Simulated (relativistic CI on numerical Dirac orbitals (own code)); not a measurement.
**One change at a time: Ds¹⁰²⁺**

Base calculation: Dirac-Coulomb-Breit CI, KLI orbitals optimised for each configuration, a model potential for QED, unscaled Slater integrals.

Configuration list (outside the closed core 1s2): 2s2.2p4, 2s.2p5, 2p6, 2s2.2p3.3s, 2s2.2p3.3p, 2s2.2p3.3d, 2p5.3s, 2p5.3p, 2s.2p4.3s, 2p5.3d, 2s2.2p3.4s, 2s.2p4.3p, 2s2.2p3.4p, 2s2.2p2.3s2, 2s2.2p3.4d, 2s.2p4.3d, 2s2.2p3.4f, 2s2.2p2.3s.3p, 2s2.2p3.5s, 2s2.2p2.3s.3d, 2s2.2p3.5p, 2s2.2p2.3p2, 2s2.2p3.5d, 2s2.2p3.5f, 2s2.2p3.5g, 2s2.2p2.3p.3d, 2s2.2p2.3d2, 2s.2p3.3s2, 2s.2p4.4s, 2s.2p4.4p, 2s.2p3.3s.3p, 2s.2p4.4d, 2s.2p4.4f, 2s.2p3.3s.3d, 2s.2p3.3p2, 2s.2p3.3p.3d. Levels of other configurations are missing.

The lowest level and the first level of each name with at least 55 % of one term (blank where a level has no safe partner in the second run):

```
           Level  Base (eV)  Shift (eV)
    2s2.2p4 3P_2        0.0         0.0
    2s2.2p4 1S_0      115.3         0.0
    2s2.2p4 3P_1    10038.5         0.0
    2s2.2p4 1D_2    10048.8         0.0
    2s.2p5 3P°_2    10783.3        -0.1
    2s.2p5 1P°_1    10943.1        -0.1
    2s2.2p4 3P_0    20210.1         0.0
    2s.2p5 3P°_0    20876.0        -0.1
    2s.2p5 3P°_1    20917.4        -0.1
 2s2.2p3.3p 3P_0    21457.3        +1.2
2s2.2p3.3d 3P°_0    21582.2        +1.1
        2p6 1S_0    21802.9        -0.2
2s2.2p3.3s 3D°_3    28268.9        +1.2
2s2.2p3.3s 3S°_1    28277.5        +1.2
```

At this charge energies of transitions that change n are usually good to better than 1 %, and those within a shell (Δn = 0) to a few per cent.

Question: One thing was changed in a second run, which moved the levels as shown. Which?
A. P86 correlation estimate
B. Breit term removed
C. QED terms removed
D. configuration mixing switched off

Answer: A. P86 correlation estimate. A correlation estimate moves all levels of a configuration together before mixing; mixed levels move by a weighted share.

LS names give the leading component of a level, which can be under half, so a name can repeat, a term be missing and a line seem to break the LS rules.

Two timed runs behind this needed 3.8 s of wall time each, on one thread (processor not recorded).
